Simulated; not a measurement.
Cost and result for the atomization energy of C₂H₉ClN₂Si, SMILES `CC[Si](N)(N)Cl` (15 atoms, 14 bonds).

```csv
atom,x (Å),y (Å),z (Å)
C1,-1.219,0.548,1.357
C2,-1.219,0.218,-0.134
Si3,0.462,-0.231,-0.804
N4,1.734,0.882,-0.598
N5,0.956,-1.678,-0.054
Cl6,0.230,-0.333,-2.871
H7,-2.218,0.815,1.710
H8,-0.871,-0.297,1.955
H9,-0.560,1.393,1.574
H10,-1.588,1.069,-0.717
H11,-1.909,-0.607,-0.349
H12,2.136,1.062,0.306
H13,1.901,1.622,-1.257
H14,0.292,-2.412,0.129
H15,1.873,-2.051,-0.246
```

The species carries charge 0 and has multiplicity 1. Geometry: relaxed with PBE0-D4/def2-TZVP. It is one conformer, not always the lowest. Program: an electronic-structure code. All runs use 2 threads of an AMD EPYC 7R13 on a shared host and a share of an NVIDIA H100 80 GB. Times are those of one run each, without the atoms' runs, and a repeat can differ threefold. Electronic energies, without spin–orbit coupling; frozen cores. CCSD(T)/CBS adds CCSD(T) − MP2 in def2-TZVPP to the MP2 limit, and its time is that of the two runs behind it. T1 = 0.009. B3LYP takes the VWN-RPA correlation (the form of Gaussian; ORCA's B3LYP/G).

CCSD(T)/CBS is a level of theory with its own doubt, some kJ/mol a heavy atom from the limit and from the frozen cores, so smaller differences don't rank the functionals.

| level | functions | wall time |
| --- | --- | --- |
| PBE0-D4/def2-TZVPP | 334 | 1.9 s |
| PBE-D4/def2-TZVPP (with forces) | 334 | 2.2 s |
| r2SCAN-D4/def2-TZVPP (with forces) | 334 | 2.4 s |
| B3LYP-D4/def2-TZVPP (with forces) | 334 | 2.4 s |
| B2PLYP/def2-TZVPP | 334 | 2.8 s |
| ωB97X-V/def2-TZVPP | 334 | 2.8 s |
| ωB97M-V/def2-TZVPP (with forces) | 334 | 4 s |
| MP2/def2-QZVPP | 638 | 6 s |
| CCSD(T)/def2-TZVPP | 334 | 12 s |
| CCSD(T)/CBS(def2) | – | 18 s |

Q: What atomization energy does each give, and how far from CCSD(T)/CBS? (Best estimate.)

A: the program gave:
```csv
level,atomization (kJ/mol),difference from CCSD(T)/CBS,per bond
PBE0-D4/def2-TZVPP,5601.3,1.5,0.1
PBE-D4/def2-TZVPP (with forces),5679.9,80.1,5.7
r2SCAN-D4/def2-TZVPP (with forces),5587.1,-12.7,-0.9
B3LYP-D4/def2-TZVPP (with forces),5601.9,2.1,0.1
B2PLYP/def2-TZVPP,5530.4,-69.4,-5.0
ωB97X-V/def2-TZVPP,5619.3,19.5,1.4
ωB97M-V/def2-TZVPP (with forces),5625.8,26.0,1.9
MP2/def2-QZVPP,5604.5,4.7,0.3
CCSD(T)/def2-TZVPP,5437.0,-162.8,-11.6
CCSD(T)/CBS(def2),5599.8,0.0,0.0
```

The D4 term adds +59.8 kJ/mol with B3LYP and +31.9 kJ/mol with PBE0; it sums over pairs of atoms, weighted by their polarisabilities, and B3LYP, whose exchange is more repulsive, gets the larger term. From PBE to PBE0 (25 % exact exchange), in def2-TZVPP and without D4, the atomization energy moves by −73.1 kJ/mol: exact exchange takes away binding that semilocal exchange gives to molecules. In def2-TZVPP, CCSD(T) changes the Hartree–Fock value by +1387.9 kJ/mol (the triples alone add +75.6 kJ/mol) and MP2 changes it by +1458.6 kJ/mol; breaking electron pairs costs correlation energy, which Hartree–Fock lacks.
